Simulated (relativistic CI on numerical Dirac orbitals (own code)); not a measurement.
**Pu⁵⁺: computed level list**

These numbers are calculated, not measured: Dirac-Coulomb-Breit CI, KLI orbitals optimised for each configuration, QED by a radiative potential, valence Slater integrals scaled by 0.85, P86 correlation energy added to each configuration (own radial code, finite nucleus).

Configuration list (outside the closed core [Xe] 4f14 5d10): 5f³6s²6p⁶, 5f²6s²6p⁶6d, 5f³6s²6p⁵6d, 5f⁴6s²6p⁵, 5f²6s²6p⁶7s, 5f²6s²6p⁶5g, 5f²6s²6p⁶7p, 5f³6s²6p⁵7s, 5f²6s²6p⁶7d, 5f²6s²6p⁶8s, 5f²6s²6p⁶6f, 5f³6s6p⁶6d, 5f²6s²6p⁶8p, 5f6s²6p⁶6d6f, 5f⁴6s6p⁶, 5f6s²6p⁶6d7p, 5f²6s²6p⁶8d, 5f²6s²6p⁶9s, 5f²6s²6p⁶6g, 5f6s²6p⁶5g7p, 5f6s²6p⁶7s7p, 5f²6s6p⁶7s², 5f6s²6p⁶6d², 6s²6p⁶6d³, 5f6s²6p⁵6d³, 6s²6p⁶6d²7s, 6s²6p⁶5g6d², 6s²6p⁶6d²7p, 5f6s²6p⁶6d7s, 5f6s²6p⁵6d²7s, 6s²6p⁶6d7s², 6s²6p⁶5g6d7s, 6s²6p⁶6d7s7p. Double excitations out of closed p, d and f shells are left out; levels of such configurations are missing from the list, as are those of other unlisted configurations, and high levels can miss mixing partners.

The lowest level is 5f³6s²6p⁶ ⁴I°9/2, with 81 % of that term; Hund's rules for 5f³6s²6p⁶ give ⁴I° with J = 9/2, in agreement.

```csv
No.,Configuration,Term,J,E (cm⁻¹),%,Landé g,Lifetime (s)
1,5f³6s²6p⁶,⁴I°,9/2,0.0,81,0.764,
2,5f³6s²6p⁶,⁴I°,11/2,6873.9,94,0.971,8.32e-02
3,5f³6s²6p⁶,⁴F°,3/2,10351.4,63,0.606,
4,5f³6s²6p⁶,⁴I°,13/2,12698.1,91,1.094,1.20e-01
5,5f³6s²6p⁶,²H°,9/2,14077.7,34,1.020,7.08e-02
6,5f³6s²6p⁶,⁴F°,5/2,14872.7,68,0.961,4.72e-01
7,5f³6s²6p⁶,⁴G°,5/2,17150.9,70,0.695,4.43e-01
8,5f³6s²6p⁶,⁴F°,7/2,17174.9,50,1.075,5.28e-01
9,5f³6s²6p⁶,⁴S°,3/2,17285.0,60,1.607,2.77e-01
10,5f³6s²6p⁶,⁴I°,15/2,17675.8,78,1.168,2.95e-01
11,5f³6s²6p⁶,⁴G°,7/2,20398.7,68,1.042,1.70e-01
12,5f³6s²6p⁶,⁴F°,9/2,22448.9,60,1.184,7.45e-02
13,5f³6s²6p⁶,²H°,11/2,23471.4,64,1.123,7.43e-02
14,5f³6s²6p⁶,²K°,13/2,23821.1,86,0.954,4.50e-02
15,5f³6s²6p⁶,²D°,3/2,24787.3,30,1.140,6.57e-02
16,5f³6s²6p⁶,²G°,7/2,25698.7,53,0.999,5.54e-02
17,5f³6s²6p⁶,²P°,1/2,25819.5,49,0.331,1.02e-01
18,5f³6s²6p⁶,⁴G°,9/2,26114.9,79,1.123,6.23e-02
19,5f³6s²6p⁶,⁴D°,5/2,27326.0,47,1.225,1.05e-01
20,5f³6s²6p⁶,²L°,15/2,28048.7,43,1.035,5.49e-02
21,5f³6s²6p⁶,²H°,11/2,29647.9,60,1.104,1.68e-01
22,5f³6s²6p⁶,⁴D°,3/2,29972.3,38,1.113,7.61e-02
23,5f³6s²6p⁶,²D°,5/2,31066.9,78,1.199,5.34e-02
24,5f³6s²6p⁶,²G°,9/2,32911.5,40,1.088,4.00e-02
25,5f³6s²6p⁶,²I°,11/2,33118.6,52,1.077,6.91e-02
26,5f³6s²6p⁶,²P°,1/2,34044.3,49,0.331,9.58e-02
27,5f³6s²6p⁶,⁴D°,7/2,35530.0,90,1.407,1.13e-01
28,5f³6s²6p⁶,²D°,3/2,35912.7,46,1.052,2.97e-02
29,5f³6s²6p⁶,²I°,13/2,37398.8,93,1.069,9.31e-02
30,5f³6s²6p⁶,²H°,9/2,37575.7,62,0.993,4.07e-02
```

Energies count from the lowest computed level; ° marks odd parity; lifetimes are radiative, by E1, M1, E2 decay to levels of this space only; some are left blank where a channel outside the calculation adds to the decay or the decay crosses a small, uncertain gap.

The mean weight of the leading LS term, summed over parents, in these 30 levels is 62 %, and that of the leading jj configuration (from the same eigenvectors) 70 %.

At this charge configurations can still be misplaced by up to about 7 % of their energy. Levels and lines within the n = 5 or 6 shells can be off by up to 10 % or somewhat more, and those that change n by about 2 %, since core polarisation is missing. Levels that differ in their count of f electrons can be misplaced by several ten thousand cm⁻¹, since the correlation energy of f electrons is missing or only estimated; rates across such gaps can be off by orders of magnitude.

LS names give the leading component of a level, which can be under half, so a name can repeat, a term be missing and a line seem to break the LS rules.

Cost: the calculation behind this took 13 s on one thread of Arm Neoverse V2. The host was shared with other jobs.
